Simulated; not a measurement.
Reactions of CH$_{5}$GaO$_{2}$S (`C[O][Ga]([OH])[SH]`).

Isolated molecules relaxed with PBE0-D4/def2-TZVP; ΔE leaves out vibrations. CCSD(T)/CBS is the MP2 limit (def2-TZVPP, def2-QZVPP) plus CCSD(T) − MP2 in def2-TZVPP, frozen cores. This one scheme is used for every species. For Ga, Li outer-core shells are correlated without core-valence functions, which leaves a few kJ/mol of doubt a bond. Scalar relativity is left out up to krypton. One conformer a species, not always the lowest.

```
                                                                                    reaction  CCSD(T)/CBS(def2) (kJ/mol)
    `C[O][Ga]([OH])[SH]` + `C=C[SiH](C)O[SiH3]` → `C[O][Ga]([SH])[O][SiH3]` + `C=C[SiH](C)O`                           9
               `C[O][Ga]([OH])[SH]` + `O[SiH](Cl)Cl` → `[OH][Ga]([SH])[Cl]` + `CO[SiH](O)Cl`                         -77
`C[O][Ga]([OH])[SH]` + `CC(C)[Si](Cl)(Cl)Cl` → `C[CH](C)[Ga]([OH])[SH]` + `CO[Si](Cl)(Cl)Cl`                         -35
                       `C[O][Ga]([OH])[SH]` + `[Li][Cl]` → `C[O][Ga]([OH])[Cl]` + `[Li][SH]`                           ?
             `C[O][Ga]([OH])[SH]` + `O=C(S)O[SiH3]` → `C[O][Ga]([SH])[SH]` + `O=C(O)O[SiH3]`                           ?
                     `C[O][Ga]([OH])[SH]` + `BN(C)[SiH3]` → `C[O][GaH][OH]` + `BN(C)[SiH2]S`                          28
             `C[O][Ga]([OH])[SH]` + `F[SiH2]O[SiH3]` → `[OH][GaH][SH]` + `CO[SiH](F)O[SiH3]`                         -72
```

(1) Fill in the missing values. (An estimate is asked.)

Largest T1 diagnostic: 0.015, for `O=C(S)O[SiH3]`.

## Answers

(1) Computed: `C[O][Ga]([OH])[SH]` + `[Li][Cl]` → `C[O][Ga]([OH])[Cl]` + `[Li][SH]`: +60.5 kJ/mol; `C[O][Ga]([OH])[SH]` + `O=C(S)O[SiH3]` → `C[O][Ga]([SH])[SH]` + `O=C(O)O[SiH3]`: -57.2 kJ/mol.

Wall-clock times of runs on species here (2 to 16 atoms): PBE0-D4/def2-TZVPP single point (22 runs), 0.5 to 12 s each on 2 to 4 threads, plus one NVIDIA H100 GPU for 5 of the runs; PBE0-D4/def2-TZVP vibrational analysis (12 runs), 4.2 s to 7.6 min each on 2 to 4 threads, plus one NVIDIA H100 GPU for 3 of the runs. They ran on various AMD EPYC and Arm Neoverse processors (where recorded). Some hosts and some GPUs were shared, so the times are rough. The program was a development build.
